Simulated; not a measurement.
The gadolinium ion Gd3+, 61 electrons, occupied as [Xe] 4f7 (the NIST ground configuration). Calculated with a radial shooting solver on a logarithmic mesh with Libxc functionals: scalar-relativistic Kohn-Sham, BLYP, spin-polarised, spherical densities, point nucleus; open shells are filled with parallel spins first (spin-orbit coupling, left out, can overturn this in heavy ions).

Normalised radial functions P(r) = r R(r), r in bohr:

r           5s up  5p down  4f down
0.0025     0.0894   0.0046   0.0000
0.002887   0.0987   0.0059   0.0000
0.003334   0.1084   0.0075   0.0000
0.003851   0.1184   0.0096   0.0000
0.004447   0.1285   0.0122   0.0000
0.005136   0.1383   0.0155   0.0000
0.005931   0.1474   0.0197   0.0000
0.00685    0.1552   0.0250   0.0000
0.007975   0.1615   0.0319   0.0000
0.00921    0.1645   0.0400   0.0000
0.01064    0.1637   0.0499   0.0000
0.01228    0.1580   0.0618   0.0001
0.01419    0.1463   0.0759   0.0001
0.01638    0.1272   0.0925   0.0002
0.01892    0.0999   0.1112   0.0003
0.02185    0.0638   0.1320   0.0005
0.02524    0.0189   0.1540   0.0009
0.02914   -0.0336   0.1760   0.0015
0.03366   -0.0913   0.1962   0.0025
0.03918   -0.1530   0.2125   0.0041
0.04525   -0.2059   0.2198   0.0067
0.05226   -0.2453   0.2150   0.0108
0.06036   -0.2621   0.1941   0.0171
0.0697    -0.2478   0.1536   0.0266
0.0805    -0.1962   0.0920   0.0410
0.09297   -0.1062   0.0108   0.0619
0.1074     0.0155  -0.0839   0.0917
0.124      0.1525  -0.1807   0.1329
0.1432     0.2791  -0.2630   0.1883
0.1667     0.3663  -0.3124   0.2645
0.1925     0.3733  -0.3043   0.3547
0.2223     0.2876  -0.2313   0.4615
0.2568     0.1128  -0.0955   0.5814
0.2966    -0.1198   0.0836   0.7076
0.3425    -0.3535   0.2693   0.8304
0.3955    -0.5193   0.4149   0.9382
0.4568    -0.5564   0.4756   1.0193
0.5276    -0.4341   0.4222   1.0630
0.6093    -0.1669   0.2526   1.0643
0.7036     0.1885  -0.0053   1.0250
0.8191     0.5705  -0.3193   0.9468
0.946      0.8562  -0.5974   0.8479
1.093      1.0134  -0.8071   0.7354
1.262      1.0261  -0.9179   0.6181
1.457      0.9155  -0.9213   0.5026
1.683      0.7276  -0.8317   0.3942
1.944      0.5164  -0.6801   0.2973
2.245      0.3262  -0.5040   0.2144
2.592      0.1820  -0.3372   0.1470
2.994      0.0887  -0.2021   0.0949
3.485      0.0352  -0.1027   0.0551
4.025      0.0122  -0.0464   0.0297
4.648      0.0034  -0.0177   0.0143
5.368      0.0008  -0.0056   0.0060
6.2        0.0001  -0.0014   0.0022
7.16       0.0000  -0.0003   0.0006

5s up: eigenvalue -75.634 eV, 4 radial nodes at r = 0.0266, 0.106, 0.276, 0.654 bohr, <r> = 1.32 bohr, 90 % of the charge inside 1.89 bohr. 5p down: eigenvalue -50.285 eV, 3 radial nodes at r = 0.0946, 0.278, 0.702 bohr, <r> = 1.55 bohr, 90 % of the charge inside 2.26 bohr. 4f down (empty): eigenvalue -30.081 eV, 0 radial nodes, <r> = 0.883 bohr, 90 % of the charge inside 1.53 bohr.

The calculation behind this took 0.42 s (wall time) on one thread (processor not recorded).
